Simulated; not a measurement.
## Extrapolating along a basis family

System: H$_{3}$BO, singlet, at a GFN2-xTB geometry. Level: the program with PBE/aug-cc-pVDZ. Sums are taken with unrounded values, so a last digit can differ.

Here is a job for the program.
Input:
```yaml
crystal:
  periodic: [false, false, false]
  atoms:
    - {symbol: B, position_ang: [-0.44058869, -0.54482261, 0.06308651]}
    - {symbol: H, position_ang: [-0.34280044, -1.27040265, 0.97817278]}
    - {symbol: H, position_ang: [-1.26725739, -0.70456626, -0.76518846]}
    - {symbol: O, position_ang: [0.42964833, 0.45422062, 0.02307270]}
    - {symbol: H, position_ang: [0.37581461, 1.06531696, -0.71299851]}
basis:
  gaussian:
    orbitals: aug-cc-pVDZ
hamiltonian:
  xc: pbe
```

The same job in three bases:

```tsv
basis	X	SCF energy (Eh)
aug-cc-pVDZ	2	-101.784000
aug-cc-pVTZ	3	-101.814782
aug-cc-pVQZ	4	-101.823203
```

Estimate the basis-set limit.

For E(X) = E∞ + A exp(-bX) three points give E∞ = E3 - (E3 - E2)²/(E1 + E3 - 2 E2) = -101.823203 - (-0.008421)²/(0.022361) = -101.82637 Eh, so the largest basis still lies 3.2 mEh above this estimate. The second step gains 0.27 of the first. The exponential form is used since the steps shrink steadily here. These limits are estimates from the fitted forms, not computed values.
